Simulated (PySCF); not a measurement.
Identify the compound

Molecular formula: C₅H₁₃N₃Si₂. Simulated spectra:

1H NMR (400 MHz, computed): δ 8.05 (s, 1H), 4.64 (s, 3H), 0.60 (s, 9H).

13C{1H} NMR (computed): δ 149.2 (CH), 132.2 (C), 1.0 (CH3, 3C).

- coordinates at the GFN2-xTB level
- NMR shieldings at PBE0/pcSseg-1/GIAO
- run in PySCF
- relativity neglected, isolated molecule, one computed conformer, rapidly exchanging positions averaged

δ = σ(ref) − σ, references computed at the same level: 1H, 13C vs TMS.

Which candidate is it?
A. C[Si](C)(C)n1cnc([SiH3])n1
B. C[Si](C)(C)n1ncc([SiH3])n1
C. C[Si](C)(C)n1nncc1[SiH3]

## Answers

C. 

The formula gives 3 degrees of unsaturation (1 ring in the answer). 3 carbon signals for 5 carbons: some carbons are equivalent by symmetry or fast rotation. Carbon types of the structure: 1 × C, 1 × CH, 3 × CH3, leaving 3 H on heteroatoms. δC 149.2: aromatic CH next to a ring nitrogen; the adjacent pyridine-type nitrogen withdraws density from it. δC 132.2: substituted aromatic carbon next to a ring nitrogen. δC 1.0: methyl carbon bonded to Si; an electropositive neighbour leaves it electron-rich and shielded. δH 8.05: hydrogen on an aromatic CH next to a ring nitrogen; ring current plus the neighbouring ring nitrogen. δH 0.60: hydrogen on a methyl carbon bonded to Si; an electropositive neighbour shields it, as in TMS itself.

The others: C[Si](C)(C)n1cnc([SiH3])n1 has carbons computed at 165.4, 152.9, 0.1; C[Si](C)(C)n1ncc([SiH3])n1 has carbons computed at 149.1, 140.9, 0.3.

Shifts are as computed. Against solution values, carbons near 30 ppm lie about +3 ppm off and those near 130 ppm about +5 ppm. Of 1211 compounds with measured shifts, 218 miss one by over three times the rms of a fit or turn the order of signals round; such compounds aren't used in these exercises. No couplings were computed; multiplicities are counted from neighbouring protons, with m where these are inequivalent, close in shift, in a saturated or five-membered ring or joined by F or P, and br s for small geminal =CH2 splittings.

Cost: 3 timed runs behind this (PBE0/pcSseg-1 NMR shielding; inputs of 23 atoms) needed 42 s to 2.9 min of wall time each, on one thread of Arm Neoverse V1 (where recorded). Some hosts were shared with other jobs.
